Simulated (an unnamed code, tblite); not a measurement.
Isomers of Pb$_{3}$SeBr$_{4}$ (singlet), found by a short tight-binding search and relaxed with PBE-D4/def2-SVP in the unnamed code.

In the def2 sets Pb takes a core potential; there is no spin–orbit coupling. The xTB rows come from tblite.

Other spin states weren't relaxed.

A:

```xyz
8

Pb   -0.6664   -2.6330   -0.2699
Pb    1.7910    0.5158    1.0456
Pb   -1.5411    1.4769   -0.1029
Se   -0.7518   -0.6051    1.6750
Br    0.2165    2.9266    1.8208
Br   -2.0935   -0.9353   -2.0210
Br    0.9452    1.3988   -1.5720
Br    2.1001   -2.1447   -0.5757
```

B:

Cartesian coordinates in Å:
```
Pb 0.774 1.396 0.205
Pb 0.292 -1.995 -1.818
Pb -2.280 -0.995 1.087
Se 0.476 -1.441 0.918
Br -1.874 1.605 1.931
Br 1.983 0.106 -2.423
Br 2.820 1.788 1.882
Br -2.192 -0.464 -1.782
```

Question: Estimate their order by electronic energy at PBE0-D4/def2-TZVP, counted from the lowest.

Answer: A (0.0) < B (5.0), in kcal/mol.

Question: Do the other levels pick the same lowest one?

Answer: All that were run do. Energies above each level's lowest (kcal/mol):

```tsv
level	A	B
GFN1-xTB	0.0	6.4
GFN2-xTB	0.0	5.6
PBE-D4/def2-TZVP	0.0	4.9
r2SCAN-D4/def2-TZVP	0.0	4.6
PBE0-D4/def2-TZVP	0.0	5.0
```
Point groups (tolerance 0.1 Å): A Cs, B Cs. Lower isomers may exist.

Run times (inputs of 8 atoms), wall time on Intel Xeon at 2.7 GHz. For example: PBE0-D4/def2-TZVP single point in the unnamed code (2 runs), 25 to 37 s each on 6 threads. Each time covers all that its run computed. The hosts were shared, so the times are rough. The unnamed code was a development build.
